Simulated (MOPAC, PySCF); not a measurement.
C$_{4}$H$_{12}$InNO$_{2}$, SMILES `C[O][In]([O]C)[N](C)C`, neutral singlet in the gas phase. 

Z-matrix (Å, degrees):
```
In
O 1 1.9915
C 2 1.3957 1 123.63
H 3 1.1052 2 108.72 1 173.03
H 3 1.1075 4 107.01 2 123.18
H 3 1.1080 4 106.93 5 114.33
O 1 1.9990 2 116.29 3 -3.56
C 7 1.3932 1 124.10 2 -178.37
H 8 1.1054 7 108.91 1 179.56
H 8 1.1094 9 106.57 7 122.97
H 8 1.1094 9 106.57 10 114.08
N 1 2.0114 2 117.02 3 177.75
C 12 1.4367 1 124.21 2 -179.20
H 13 1.1006 12 111.56 1 -2.79
H 13 1.1099 14 107.11 12 122.71
H 13 1.1101 14 107.17 15 114.13
C 12 1.4390 13 114.53 14 179.72
H 17 1.1006 12 111.23 13 179.99
H 17 1.1096 18 107.35 12 -122.56
H 17 1.1099 18 107.38 19 -114.51
```
Charge 0, multiplicity 1.

All levels are single points at this geometry (PBE0-D4/def2-SVP); Pople sets use spherical d functions. Orbital energies aren't observables, and empty levels follow the basis.

| level | HOMO (eV) | LUMO (eV) | gap (eV) | dipole (D) | vertical IE, Delta-SCF (eV) |
|---|---|---|---|---|---|
| B3LYP-D3(BJ)/def2-TZVP in PySCF | -6.03 | -1.80 | 4.22 | 1.71 | 7.93 |
| PBE0-D4/def2-TZVP in PySCF | -6.21 | -1.49 | 4.73 | 1.71 | 7.91 |
| B3LYP/6-31G* (LANL2DZ on In) in PySCF | -5.72 | -1.18 | 4.53 | 1.73 | 7.73 |
| PBE/6-31G* (LANL2DZ on In) in PySCF | -4.64 | -1.92 | 2.72 | 1.68 | – |
| HF/6-31G* (LANL2DZ on In) in PySCF | -9.27 | 2.01 | 11.28 | 1.93 | 6.87 |
| PM7 in MOPAC | -8.27 | -0.68 | 7.59 | 3.18 | – |
